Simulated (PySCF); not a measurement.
## Finite-field polarisability of Si⁺ (silicon, charge +1)

[Ne] 3s2 3p1, 2P determinant. All numbers are calculated (PySCF 2.14, scalar relativity by spin-free X2C-1e, in dyall-av3z). Frozen: [Ne]. Energy changes in a uniform field (μhartree):

| axis | F (au) | HF | MP2 | CCSD | CCSD(T) |
| --- | --- | --- | --- | --- | --- |
| x | 0.0032 | -97.026 | -94.269 | -93.041 | -92.967 |
| x | 0.0064 | -388.176 | -377.155 | -372.238 | -371.944 |
| y | 0.0031 | -97.491 | -95.063 | -93.275 | -93.237 |
| y | 0.0062 | -390.249 | -380.542 | -373.380 | -373.228 |

By symmetry the remaining axis equals x.

Q: Derive α along x at CCSD(T) from the two fields.

A: With ΔE = −αF²/2 − γF⁴/24, α = −(16 ΔE(F) − ΔE(2F))/(6F²) = 18.16 bohr³.

Q: And the mean polarisability at each level?

A: The components xx, yy, zz at CCSD(T) are 18.16, 19.40, 18.16, the third axis being equal by symmetry to one of the two computed. Means: HF 19.39, MP2 18.87, CCSD 18.58, CCSD(T) 18.57 bohr³.
